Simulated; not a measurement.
Input:

Input:
```yaml
crystal:
  periodic: [false, false, false]
  atoms:
    - {symbol: C, position_ang: [-0.95996246, -1.11005754, -0.62521738]}
    - {symbol: C, position_ang: [0.23956458, -0.17384946, -0.59056356]}
    - {symbol: C, position_ang: [1.52908113, -0.83805889, 0.02922468]}
    - {symbol: C, position_ang: [0.06609459, 1.04385345, 0.16775925]}
    - {symbol: O, position_ang: [-0.92292247, 1.19485397, 0.94832779]}
    - {symbol: H, position_ang: [-1.20760704, -1.47369234, 0.37194651]}
    - {symbol: H, position_ang: [-1.83862268, -0.61923856, -1.04279244]}
    - {symbol: H, position_ang: [-0.72185562, -1.96954308, -1.24897007]}
    - {symbol: H, position_ang: [0.54334058, 0.14890000, -1.59692031]}
    - {symbol: H, position_ang: [1.75229131, -1.70272961, -0.59329675]}
    - {symbol: H, position_ang: [2.39173959, -0.17320244, 0.01956341]}
    - {symbol: H, position_ang: [1.33176393, -1.17292668, 1.04608200]}
    - {symbol: H, position_ang: [0.81049883, 1.84074597, 0.11750848]}
    - {symbol: H, position_ang: [-0.92683600, 2.03152949, 1.45303878]}
basis:
  gaussian:
    orbitals: aug-cc-pVDZ
total_charge: 1
magnetization: {spin_polarized: false}
correlation: {method: ccsd_t, electrons: outside_noble_gas}
output: {forces: true}
```

### Question
What final total energy does it print?

### Answer
-232.18652 Eh (CCSD(T)/aug-cc-pVDZ). The basis has 196 functions.
